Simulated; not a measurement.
The numbers below are computed, except where a source is named.
All-electron atom: Al3+ in [Ne] (the NIST ground configuration). Level of theory: scalar-relativistic Kohn-Sham, PW91, spin-polarised, spherical densities, finite nucleus; Fermi nuclear charge, rms radius 3.061 fm (a radial shooting solver on a logarithmic mesh with Libxc functionals).

Unscreened Slater integrals over Kohn-Sham orbitals (hartree). They are taken over the spin-up orbitals.

integral,value
"F0(2p,2p)",1.5436
"F2(2p,2p)",0.70428
"F0(2p,2s)",1.4904
"G1(2p,2s)",0.89266
"F0(2p,1s)",2.1884
"G1(2p,1s)",0.28533
"F0(2s,2s)",1.4572
"F0(2s,1s)",2.0646
"G0(2s,1s)",0.16246
"F0(1s,1s)",7.8344

Timing: the run behind this took 0.15 s of wall time on one thread (processor not recorded).
